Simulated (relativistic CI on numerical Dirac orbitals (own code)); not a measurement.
## Mt⁶⁹⁺: q coefficients and field-shift factors

Method of calculation: Dirac-Coulomb-Breit CI, separate exchange-only KLI orbitals for each configuration, derivatives by finite differences, unscaled Slater integrals, QED left out (own radial code, finite nucleus).

Configurations in the expansion (outside the closed core [Ar] 3d10 4s2): 4p⁶4d⁴, 4p⁶4d³4f, 4p⁶4d²4f², 4p⁵4d⁵, 4p⁶4d²5s². Levels of other configurations are missing.

With x = (α/α₀)² − 1 an excitation energy changes as ω = ω₀ + qx; K = 2q/ω₀ is the relative enhancement. Terms are leading LS components, so labels can repeat. The field-shift factor is F = δν/δ⟨r²⟩ for the transition from the lowest level.

Lowest level 4p⁶4d⁴ ³P0.

| Level | ω₀ (cm⁻¹) | q (cm⁻¹) | K | F (GHz/fm²) |
| --- | --- | --- | --- | --- |
| 4p⁶4d⁴ ⁵D1 | 1059757 | 1.168e+06 | 2.2 | 268 |
| 4p⁶4d⁴ ¹G4 | 1132318 | 1.162e+06 | 2.05 | 271 |
| 4p⁶4d⁴ ¹D2 | 1154583 | 1.171e+06 | 2.03 | 274 |
| 4p⁶4d⁴ ³F3 | 1170823 | 1.169e+06 | 2 | 274 |
| 4p⁶4d⁴ ⁵D2 | 2164586 | 2.332e+06 | 2.15 | 537 |
| 4p⁶4d⁴ ⁵D0 | 2169431 | 2.337e+06 | 2.15 | 538 |
| 4p⁶4d⁴ ³H4 | 2190864 | 2.333e+06 | 2.13 | 539 |
| 4p⁶4d⁴ ⁵D3 | 2200310 | 2.336e+06 | 2.12 | 540 |
| 4p⁶4d⁴ ³H5 | 2222353 | 2.328e+06 | 2.1 | 540 |
| 4p⁶4d⁴ ¹I6 | 2242658 | 2.325e+06 | 2.07 | 541 |
| 4p⁶4d⁴ ³D1 | 2252711 | 2.339e+06 | 2.08 | 543 |
| 4p⁶4d⁴ ³F3 | 2263560 | 2.33e+06 | 2.06 | 543 |
| 4p⁶4d⁴ ³G4 | 2275197 | 2.331e+06 | 2.05 | 544 |

At this charge energies of transitions that change n are usually good to better than 1 %, and those within a shell (Δn = 0) to a few per cent.
